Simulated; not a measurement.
Reactions of AlClFH2N (`[NH2][Al]([F])[Cl]`).

Gas-phase electronic energies from the program, PBE0-D4/def2-TZVP geometries. CCSD(T)/CBS adds triple-zeta CCSD(T) − MP2 to the extrapolated MP2 energy (def2 sets, frozen cores). This one scheme is used for every species. DFT in def2-TZVPP. B3LYP here is the variant with VWN-RPA as its local correlation; programs differ in this. Elements past krypton have def2 core potentials. For Br, Sn outer-core shells are correlated without core-valence functions, which leaves a few kJ/mol of doubt a bond. Scalar relativity is left out up to krypton. One conformer a species, not always the lowest.

| reaction | ωB97X-V (kJ/mol) | B3LYP-D4 (kJ/mol) | CCSD(T)/CBS(def2) (kJ/mol) |
| --- | --- | --- | --- |
| `[NH2][Al]([F])[Cl]` + `CC(C)O[SiH](F)F` → `CC(C)[O][Al]([F])[Cl]` + `N[SiH](F)F` | 7 | 7 | 8 |
| `[NH2][Al]([F])[Cl]` + `[AlH2][SiH2]P` → `[NH2][Al]([F])[PH2]` + `[AlH2][SiH2]Cl` | 45 | 46 | 46 |
| `[NH2][Al]([F])[Cl]` + `[SiH3]CS` → `[F][Al]([SiH3])[Cl]` + `NCS` | 148 | 151 | 157 |
| `[NH2][Al]([F])[Cl]` + ethane → `C[CH2][Al]([NH2])[F]` + HCl | 172 | 171 | 171 |
| `[NH2][Al]([F])[Cl]` + `CSC=O` → `C[S][Al]([F])[Cl]` + `NC=O` | -32 | -28 | -24 |
| `[NH2][Al]([F])[Cl]` + `C[O][Sn][Br]` → `[NH2][Al]([Cl])[Br]` + `C[O][Sn][F]` | 55 | 66 | 63 |
| `[NH2][Al]([F])[Cl]` + `C[SiH](F)N[SiH3]` → `[NH2][Al]([F])[NH][SiH3]` + `C[SiH](F)Cl` | 32 | 32 | 32 |
| `[NH2][Al]([F])[Cl]` + `N[SiH](S)Cl` → `[NH2][Al]([Cl])[Cl]` + `N[SiH](F)S` | -28 | -25 | -25 |
| `[NH2][Al]([F])[Cl]` + CH₃SH → `C[S][Al]([F])[Cl]` + NH₃ | -10 | -10 | -13 |
| `[NH2][Al]([F])[Cl]` + `NBCF` → `[NH2][Al]([NH2])[Cl]` + `FBCF` | 101 | 103 | 104 |

Largest T1 diagnostic: 0.017, for `C[O][Sn][F]`.

Wall-clock times of runs on species here (2 to 15 atoms): PBE0-D4/def2-TZVPP single point (30 runs), 0.2 to 15 s each on 2 to 4 threads, plus one NVIDIA H100 GPU for 2 of the runs; PBE0-D4/def2-TZVP vibrational analysis (26 runs), 1.5 s to 2.6 min each on 2 to 4 threads. They ran on various AMD EPYC, Arm Neoverse and Intel Xeon processors (where recorded). Some hosts and some GPUs were shared with other jobs. The program was a development build.
